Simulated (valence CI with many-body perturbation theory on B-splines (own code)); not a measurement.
## Questions on Rf XXII

Computed by valence CI with perturbative core correlation (CI+MBPT): five valence electrons over a frozen Dirac-Fock core [Xe] 4f14 5d10, a basis of 7 s, 7 p, 7 d, 7 f, 4 g, 2 h functions for each j, with the one-electron correlation potential Σ1 (screened to all orders), the two-electron term Σ2, the three-electron term Σ3, Breit, model QED; selected single and double excitations, second order for the rest, scaled by the run's own slope (own B-spline code, finite nucleus).

No measured levels were compared; by estimate terms of the open shell hold to a few per cent of their energy, and close levels can change places. Among the levels kept, up to 1100 cm⁻¹ of a level comes from second order outside the variational space, and about a tenth of that is noise between levels of different J, which matters for small intervals. The start configuration was taken from a lighter ion of the sequence.

Levels are named by their leading jj configuration (3d3/2^4 stands for four electrons in 3d with j = 3/2), which in mixed levels can hold well under half, so a name can repeat and another be missing.

Rates and lifetimes use the calculated energies. Strong lines usually hold to 10 to 20 %, long lifetimes can be off by a factor of two.

Question: What is the ground level?

Answer: (5f5/2^3 6s^2) J=9/2, composition 67 % 5f3 6s2 4I° + 26 % 5f3 6s2 2H° + 4 % 5f3 6s2 2G°, g = 0.794.

Question: How well does LS coupling describe the low levels?

Answer: Among the lowest 20 levels the leading LS term, summed over configurations, holds 50 % on average. For single configurations the figures are 50 % in LS and 87 % in jj coupling. Terms mix most in the J = 9/2 level at 8.828 eV, where the leading one holds 31 %.

Question: Among levels below 34.343 eV, which E1 lines absorb most strongly from the ground level?

Answer: to (5f5/2^3 6s 6p1/2) J=9/2 at 38.42 nm, f = 0.00869; to (5f5/2 5f7/2^3 6s) J=11/2 at 36.14 nm, f = 0.00632; to (5f5/2^3 6s 6p1/2) J=9/2 at 38.61 nm, f = 0.00437.

Question: Where does the other parity begin?

Answer: At (5f5/2^4 6s) J=7/2, 16.191 eV.

Question: What is the ionisation energy?

Answer: 475.7 eV.

Question: Name the longest-lived excited levels whose lifetime is computed, and their main decay.

Answer: (5f5/2^3 6s^2) J=5/2 at 4.150 eV lives 187 ms, mostly by M1 to (5f5/2^3 6s^2) J=3/2; (5f5/2^2 5f7/2 6s^2) J=15/2 at 7.315 eV lives 48.1 ms, mostly by M1 to (5f5/2^2 5f7/2 6s^2) J=13/2. The lifetime of (5f5/2^3 6s^2) J=3/2 is too uncertain to give, and may be longer.

The calculation behind this took 29 min of wall time on one thread of Intel Xeon at 2.3 GHz. The host was shared, so the time is rough.
